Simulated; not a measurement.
Consider the redistribution: `F[SiH2][CH2][GeH3]` + `C=[N][SnH2][CH3]` → `[CH3][SnH2][SiH2]F` + `C=N[CH2][GeH3]`.

Program: an electronic-structure code. Geometries: PBE0-D4/def2-TZVP. ΔE: electronic, gas phase. CBS: MP2 limit from def2 TZ/QZ plus the TZ coupled-cluster correction, frozen cores. def2 core potentials past Kr. For Ge, Sn outer-core shells are correlated without core-valence functions, which leaves a few kJ/mol of doubt a bond. Scalar relativity is left out up to krypton. Each species was taken in one conformer, which may not be the lowest.

```json
{"species": "`F[SiH2][CH2][GeH3]`", "HF/CBS(def2) energy (Eh)": "-2505.89013"}
{"species": "`C=[N][SnH2][CH3]`", "HF/CBS(def2) energy (Eh)": "-347.63074"}
{"species": "`[CH3][SnH2][SiH2]F`", "HF/CBS(def2) energy (Eh)": "-643.80695"}
{"species": "`C=N[CH2][GeH3]`", "HF/CBS(def2) energy (Eh)": "-2209.69166"}
```

(1) Work out ΔE.

Largest T1 diagnostic among the species: 0.013.

## Answers

(1) ΔE = (-643.80695) + (-2209.69166) − (-2505.89013) − (-347.63074) = 0.02226 Eh = +0.61 eV. CCSD(T)/CBS gives +0.58 eV.

From PBE to PBE0 (25 % exact exchange), in def2-TZVPP and without D4, ΔE moves by +0.05 eV.

Wall times of runs on species here (11 atoms): PBE0-D4/def2-TZVPP single point (4 runs), 2.4 to 3.2 s each; CCSD(T)/def2-TZVPP single point (4 runs), 1.8 to 3.8 min each. They ran on 4 threads of Arm Neoverse V1 or Arm Neoverse V2 (where recorded). Some hosts were shared with other jobs. The program was a development build.
